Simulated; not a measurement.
An input meant for C₂H₃CuF₃N⁻ (charge -1, doublet).

```yaml
crystal:
  periodic: [false, false, false]
  atoms:
    - {symbol: Cu, position_ang: [0.008930, 1.928459, 1.055788]}
    - {symbol: F, position_ang: [1.735618, 1.366242, 0.679386]}
    - {symbol: F, position_ang: [0.015598, 3.441249, 2.115062]}
    - {symbol: F, position_ang: [-1.722872, 1.380788, 0.681740]}
    - {symbol: N, position_ang: [-0.012828, -2.596670, -2.504761]}
    - {symbol: C, position_ang: [-0.009181, -1.915706, -1.551123]}
    - {symbol: C, position_ang: [-0.004726, -1.073178, -0.367141]}
    - {symbol: H, position_ang: [-0.006614, -1.700069, 0.545564]}
    - {symbol: H, position_ang: [-0.897488, -0.411830, -0.326605]}
    - {symbol: H, position_ang: [0.893571, -0.419286, -0.327909]}
basis:
  gaussian: {orbitals: def2-SVPD}
total_charge: -1
magnetization: {spin_polarized: true, initial_magnetization: 4}
hamiltonian: {xc: {name: wPBEh}}
scf: {omitted_lower_state_checks: [starts]}
```

```sh
$ dft run in.yaml --threads 4 --pin off --events-out ev --progress --plain --max-ram 4787MiB
```

Shortened log:

```
Error: a molecule whose nuclei and cores have a total charge of 78 cannot have a net charge of -1 together with 4 unpaired electrons
```

In this input the number of unpaired electrons doesn't fit the electron count. The program refused the input.

The calculation behind this (10 atoms in its input) lasted 0.05 s of wall time on 4 threads of Arm Neoverse V2. The host was shared, and the program was a development build.
